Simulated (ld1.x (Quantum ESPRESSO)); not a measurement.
**Building the PAW potential for lanthanum (La) (PBEsol, scalar-relativistic).**

| Item | Value |
| --- | --- |
| Element | La (Z = 57) |
| Generator | ld1.x (Quantum ESPRESSO) 7.5 |
| Type | PAW |
| Functional | PBEsol |
| Relativity | scalar-relativistic |
| Frozen core | [Kr] 4d10 |
| Valence charge | 11 |
| Reference configuration | 4f0 5s2 5p6 5d1 6s2 6p0 |
| Partial waves | 5s (bound): rcut 2.55, rcutus 2.95 bohr; 6s (bound): rcut 2.55, rcutus 2.95 bohr; 5p (bound): rcut 2.65, rcutus 3.05 bohr; 6p (bound, empty): rcut 2.65, rcutus 3.05 bohr; 5d (bound): rcut 3.45, rcutus 4.10 bohr; 5d channel at 1.65 Ry: rcut 3.45, rcutus 4.10 bohr; 4f (bound, empty): rcut 0.70, rcutus 0.90 bohr; 4f channel at 0.05 Ry: rcut 0.70, rcutus 0.90 bohr |
| Local potential | all-electron potential smoothed inside 2.40 bohr (lloc = -1) |
| Core correction | Bessel-smoothed model core, default radius (core density twice the valence density) |
| Augmentation charge | BESSEL, radius 0.50 bohr |

Is the overlap operator S = 1 + Σ q|β⟩⟨β| positive definite (Bessel basis up to 400 Ry)?

No: its lowest eigenvalue is -0.148, in the p channel, so the generalised eigenproblem breaks down once the basis is large enough.

Test run stopped at test 1 of 7 (negative rho).

The ghost test of this file was not conclusive. Its overlap operator is not positive definite in a basis up to 400 Ry (lowest eigenvalue p -0.15), so the file is unfit for use: the generalised eigenproblem breaks down once the basis is large enough, and its test numbers describe a broken file.

Run time: the calculation behind this took 2.2 s of wall time on one thread (processor not recorded).
